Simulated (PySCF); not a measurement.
Isomers of C5H11ClSi.

All values: PBE0/pcSseg-1 (PySCF) at GFN2-xTB geometries, gas phase, one conformer each.

(1) Rank by the highest Hirshfeld charge on any atom, highest value first.
A. `[Cl:1][CH2:2][SiH:3]1[CH2:4][CH2:5][CH2:6][CH2:7]1` with Cl1–C2–Si3–C4 -70°, C2–Si3–C4–C5 -131°, Si3–C4–C5–C6 39°, C4–C5–C6–C7 -52°, C5–C6–C7–Si3 37°
B. `[SiH3:1][C@@H:2]1[CH2:3][CH2:4][C@H:5]([Cl:6])[CH2:7]1` with Si1–C2–C3–C4 -163°, C2–C3–C4–C5 20°, C3–C4–C5–Cl6 128°, C4–C5–C7–C2 -30°
C. `[CH2:1]=[CH:2][CH2:3][C@@H:4]([CH3:5])[SiH2:6][Cl:7]` with C1–C2–C3–C4 -111°, C2–C3–C4–C5 -65°, C3–C4–Si6–Cl7 53°

(2) Rank by HOMO energy, lowest first.
A. `[Cl:1][CH2:2][SiH:3]1[CH2:4][CH2:5][CH2:6][CH2:7]1` with Cl1–C2–Si3–C4 -70°, C2–Si3–C4–C5 -131°, Si3–C4–C5–C6 39°, C4–C5–C6–C7 -52°, C5–C6–C7–Si3 37°
B. `[CH3:1][C@@H:2]1[CH2:3][CH2:4][Si@@H:5]1[CH2:6][Cl:7]` with C4–Si5–C6–Cl7 -174°, C1–C2–C3–C4 -105°, C2–C3–C4–Si5 -13°, C3–C4–Si5–C6 125°, C1–C2–Si5–C4 105°
C. `[CH3:1][CH:2]([CH3:3])[SiH2:4]/[CH:5]=[CH:6]/[Cl:7]` with C1–C2–Si4–C5 60°, C2–Si4–C5–C6 101°
D. `[CH2:1]=[CH:2][Si@@H:3]([Cl:4])[CH2:5][CH2:6][CH3:7]` with C1–C2–Si3–Cl4 134°, C2–Si3–C5–C6 61°, Si3–C5–C6–C7 -178°

(3) Rank by the highest IAO charge on any atom, lowest value first.
A. `[CH2:1]=[CH:2][Si@@H:3]([Cl:4])[CH2:5][CH2:6][CH3:7]` with C1–C2–Si3–Cl4 134°, C2–Si3–C5–C6 61°, Si3–C5–C6–C7 -178°
B. `[CH2:1]=[CH:2][CH2:3][C@@H:4]([CH3:5])[SiH2:6][Cl:7]` with C1–C2–C3–C4 -111°, C2–C3–C4–C5 -65°, C3–C4–Si6–Cl7 53°
C. `[CH3:1][CH:2]([CH3:3])[SiH2:4]/[CH:5]=[CH:6]/[Cl:7]` with C1–C2–Si4–C5 60°, C2–Si4–C5–C6 101°
D. `[CH3:1][C@@H:2]1[CH2:3][CH2:4][Si@@H:5]1[CH2:6][Cl:7]` with C4–Si5–C6–Cl7 -174°, C1–C2–C3–C4 -105°, C2–C3–C4–Si5 -13°, C3–C4–Si5–C6 125°, C1–C2–Si5–C4 105°
E. `[CH2:1]=[C:2]([CH3:3])[Si@H:4]([Cl:5])[CH2:6][CH3:7]` with C1–C2–Si4–Cl5 -128°, C2–Si4–C6–C7 -55°
F. `[SiH3:1][C@@H:2]1[CH2:3][CH2:4][C@H:5]([Cl:6])[CH2:7]1` with Si1–C2–C3–C4 -163°, C2–C3–C4–C5 20°, C3–C4–C5–Cl6 128°, C4–C5–C7–C2 -30°

Results:

(1) A (+0.361 e), C (+0.335 e), B (+0.314 e).

(2) D (-8.05 eV), A (-7.77 eV), B (-7.62 eV), C (-7.50 eV).

(3) F (+0.595 e), C (+0.751 e), B (+0.786 e), D (+0.883 e), E (+0.922 e), A (+0.937 e).

All values together:

| SMILES | μ (D) | HOMO (eV) | LUMO (eV) | lowest IAO charge (e) | highest IAO charge (e) | lowest Hirshfeld charge (e) | highest Hirshfeld charge (e) |
| --- | --- | --- | --- | --- | --- | --- | --- |
| [SiH3][C@@H]1CC[C@H](Cl)C1 | 2.08 | -8.05 | 0.43 | -0.374 (C) | +0.595 (Si) | -0.108 (C) | +0.314 (Si) |
| CC(C)[SiH2]/C=C/Cl | 1.62 | -7.50 | -0.65 | -0.443 (C) | +0.751 (Si) | -0.148 (C) | +0.342 (Si) |
| C=C[Si@@H](Cl)CCC | 2.23 | -8.05 | -0.57 | -0.545 (C) | +0.937 (Si) | -0.161 (C) | +0.367 (Si) |
| C[C@@H]1CC[Si@@H]1CCl | 1.94 | -7.62 | 0.31 | -0.553 (C) | +0.883 (Si) | -0.169 (C) | +0.359 (Si) |
| C=CC[C@@H](C)[SiH2]Cl | 1.92 | -7.54 | 0.06 | -0.416 (C) | +0.786 (Si) | -0.117 (C) | +0.335 (Si) |
| C=C(C)[Si@H](Cl)CC | 2.00 | -7.74 | -0.34 | -0.544 (C) | +0.922 (Si) | -0.160 (C) | +0.364 (Si) |
| ClC[SiH]1CCCC1 | 2.26 | -7.77 | 0.53 | -0.552 (C) | +0.896 (Si) | -0.164 (C) | +0.361 (Si) |

Conformers: `[SiH3:1][C@@H:2]1[CH2:3][CH2:4][C@H:5]([Cl:6])[CH2:7]1` with Si1–C2–C3–C4 -163°, C2–C3–C4–C5 20°, C3–C4–C5–Cl6 128°, C4–C5–C7–C2 -30°; `[CH3:1][CH:2]([CH3:3])[SiH2:4]/[CH:5]=[CH:6]/[Cl:7]` with C1–C2–Si4–C5 60°, C2–Si4–C5–C6 101°; `[CH2:1]=[CH:2][Si@@H:3]([Cl:4])[CH2:5][CH2:6][CH3:7]` with C1–C2–Si3–Cl4 134°, C2–Si3–C5–C6 61°, Si3–C5–C6–C7 -178°; `[CH3:1][C@@H:2]1[CH2:3][CH2:4][Si@@H:5]1[CH2:6][Cl:7]` with C4–Si5–C6–Cl7 -174°, C1–C2–C3–C4 -105°, C2–C3–C4–Si5 -13°, C3–C4–Si5–C6 125°, C1–C2–Si5–C4 105°; `[CH2:1]=[CH:2][CH2:3][C@@H:4]([CH3:5])[SiH2:6][Cl:7]` with C1–C2–C3–C4 -111°, C2–C3–C4–C5 -65°, C3–C4–Si6–Cl7 53°; `[CH2:1]=[C:2]([CH3:3])[Si@H:4]([Cl:5])[CH2:6][CH3:7]` with C1–C2–Si4–Cl5 -128°, C2–Si4–C6–C7 -55°; `[Cl:1][CH2:2][SiH:3]1[CH2:4][CH2:5][CH2:6][CH2:7]1` with Cl1–C2–Si3–C4 -70°, C2–Si3–C4–C5 -131°, Si3–C4–C5–C6 39°, C4–C5–C6–C7 -52°, C5–C6–C7–Si3 37°.

Time and hardware: 7 timed runs behind this (PBE0/pcSseg-1 NMR shielding; inputs of 18 atoms) needed 16 to 66 s of wall time each (median 41 s), on one thread of various AMD EPYC, Arm Neoverse and Intel Xeon processors. The hosts were shared, so the times are rough.
